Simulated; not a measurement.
Molecule: AlH, charge 0, multiplicity 1. 
Geometry from a B3LYP-D3(BJ)/def2-TZVP optimisation:
```
Al
H 1 1.6619
```
Charge 0, spin multiplicity 1.

Computed values are from the program. Cores are frozen in MP2, double hybrids, RPA and coupled cluster. Open shells: UHF or UKS. Spin-orbit coupling is left out. No relativistic terms. CBS(X,Y): correlation extrapolated as X^-3; Hartree-Fock from the larger set (for Q and 5 zeta extrapolated as (X+1)exp(-9√X)).

```yaml
atomisation energy De: 308.1 kJ/mol at CCSD(T)/CBS(cc-pV(Q+d)Z,cc-pV(5+d)Z)
enthalpy of formation, 298 K (by atomisation, measured atoms): 244.9 kJ/mol at CCSD(T)/CBS(cc-pV(Q+d)Z,cc-pV(5+d)Z)
vertical ionisation energy (to the doublet): 8.30 eV at CCSD(T)/CBS(aug-cc-pV(T+d)Z,aug-cc-pV(Q+d)Z)
vertical_triplet_singlet_gap: 1.90 eV at CCSD(T)/CBS(aug-cc-pV(T+d)Z,aug-cc-pV(Q+d)Z)
total_energy: -242.5524 Eh at CCSD(T)/CBS(cc-pV(Q+d)Z,cc-pV(5+d)Z)
dipole_moment: 0.20 D at CCSD(T)/aug-cc-pV(D+d)Z
zero_point_energy: 9.8 kJ/mol at B3LYP-D3(BJ)/def2-TZVP, harmonic
highest_harmonic_wavenumber: 1641 cm⁻¹ at B3LYP-D3(BJ)/def2-TZVP
entropy, 298 K, 1 atm: 44.9 cal/(mol K), RRHO at B3LYP-D3(BJ)/def2-TZVP
T1 diagnostic: 0.014 at CCSD/cc-pV(5+d)Z
```

The restricted Hartree-Fock reference used for the singlet is not the lowest determinant: it is unstable towards a spin-unrestricted solution.
